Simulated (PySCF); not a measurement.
Isomers of C3H8OSi2, one GFN2-xTB conformer each. Single-point energies are computed at PBE0/pcSseg-1 (PySCF, gas phase, no added dispersion term), electronic only.

```json
{"SMILES": "CO[SiH2]C#C[SiH3]", "GFN2-xTB relative energy (kJ/mol)": "112.6"}
{"SMILES": "O=C[SiH]1C[SiH2]C1", "GFN2-xTB relative energy (kJ/mol)": "279.4"}
{"SMILES": "[SiH3][C@@H]1C=CO[SiH2]1", "GFN2-xTB relative energy (kJ/mol)": "0.0"}
```

Conformers: `[CH3:1][O:2][SiH2:3][C:4]#[C:5][SiH3:6]` with C1–O2–Si3–C4 -57°; `[O:1]=[CH:2][SiH:3]1[CH2:4][SiH2:5][CH2:6]1` with O1–C2–Si3–C4 132°.

Problem. What does PBE0/pcSseg-1 give for the same structures?

Solution. 
| SMILES | PBE0/pcSseg-1 E (Eh) | PBE0/pcSseg-1 (kJ/mol) | GFN2-xTB (kJ/mol) | point group |
| --- | --- | --- | --- | --- |
| [SiH3][C@@H]1C=CO[SiH2]1 | -772.82985 | 0.0 | 0.0 | C1 |
| O=C[SiH]1C[SiH2]C1 | -772.80731 | 59.2 | 279.4 | Cs |
| CO[SiH2]C#C[SiH3] | -772.78994 | 104.8 | 112.6 | C1 |

Both levels put the same isomer lowest; measured from each level's own lowest isomer, the values differ by up to 220.2 kJ/mol (O=C[SiH]1C[SiH2]C1: 279.4 against 59.2). As drawn, the lowest has a C=C bond outside aromatic rings, which the highest lacks; the highest has a C≡C bond, which the lowest lacks.

Problem. Which frontier levels, dipoles and rotational constants go with these structures?

Solution. 
```tsv
SMILES	HOMO (eV, PBE0/pcSseg-1)	LUMO (eV)	dipole (D)	A, B, C (MHz)
[SiH3][C@@H]1C=CO[SiH2]1	-6.46	0.28	1.02	4122, 1793, 1406
O=C[SiH]1C[SiH2]C1	-6.80	-1.57	2.70	5205, 1273, 1213
CO[SiH2]C#C[SiH3]	-8.10	-0.79	1.36	5362, 798.0, 715.1
```

Time and hardware: 3 timed runs behind this (PBE0/pcSseg-1 NMR shielding; inputs of 14 atoms) took 26 to 42 s of wall time each, on one thread of Arm Neoverse N1 or Intel Xeon Platinum 8559C. The hosts were shared, so the times are rough.
